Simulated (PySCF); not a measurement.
These 2 structures share the formula C7H16BNO. Method: PySCF 2.14.0, PBE0-D3(BJ)/def2-SVP geometry optimisation, gas phase. One conformer each; no zero-point energy, no entropy. No frequencies were run at this level. Point groups hold within 0.08 Å.

Task: Order them by energy at this level, lowest first, and give relative energies in kcal/mol.
A. `[CH3:1][CH2:2][CH2:3][N:4]([B:5]([CH3:6])[CH3:7])[C:8]([CH3:9])=[O:10]` with C1–C2–C3–N4 -179°, C2–C3–N4–B5 98°, C3–N4–C8–C9 169°
B. `[CH3:1][C:2](=[O:3])[C@H:4]1[CH2:5][BH2-:6][N+:7]([CH3:8])([CH3:9])[CH2:10]1` with C1–C2–C4–C5 72°, C2–C4–C5–B6 126°, C4–C5–B6–N7 20°, C5–B6–N7–C8 -157°, B6–N7–C10–C4 43°

Result: A (0.0), B (39.7).

```
                         SMILES      E (Eh)  E rel (kcal/mol)  dipole (D)  point group       A, B, C (MHz)
              CCCN(B(C)C)C(C)=O  -430.46978               0.0        2.28           C1   1534, 1003, 652.8
CC(=O)[C@H]1C[BH2-][N+](C)(C)C1  -430.40658              39.7        4.46           C1  2595, 817.9, 750.8
```

Of two timed runs behind this (PBE0-D3(BJ)/def2-SVP geometry optimisation; inputs of 26 atoms), the shorter took 6.8 min of wall time and the longer 12 min, on one thread of Arm Neoverse N1 (where recorded). Some hosts were shared, so the times are rough.
